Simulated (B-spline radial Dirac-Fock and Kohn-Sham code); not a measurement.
## The L3-M23M23 Auger spectrum of Th

System: atomic thorium, configuration [Rn] 6d2 7s1 7p1 (an excited configuration).

Method: multi-electron Dirac-Fock with separately optimised hole states, Breit and Lamb-shift corrections added in first order. Computed with a B-spline atomic structure program. The two-hole levels come from diagonalising the Coulomb interaction among the jj configurations; intensities are independent-particle Coulomb rates. Kinetic energies are from the vacuum level. Correlation energy is missing from these numbers. Open outer shells are spectators and are not coupled to the holes.

```
kinetic energy (eV)  J  leading jj holes (weight)  leading LS term (weight)  intensity (%)
             6514.1  0                M2M2 (1.00)                ³P0 (0.65)            0.0
             7309.6  2                M2M3 (1.00)                ¹D2 (0.68)           32.6
             7321.7  1                M2M3 (1.00)                ³P1 (1.00)           14.3
             8081.3  0                M3M3 (1.00)                ¹S0 (0.65)           12.6
             8105.2  2                M3M3 (1.00)                ³P2 (0.68)           40.5
```

The strongest line, by its leading LS label ³P2, lies at 8105.2 eV. The mean weight of the leading component is 1.00 in jj and 0.73 in LS coupling, so jj labels describe these levels better.
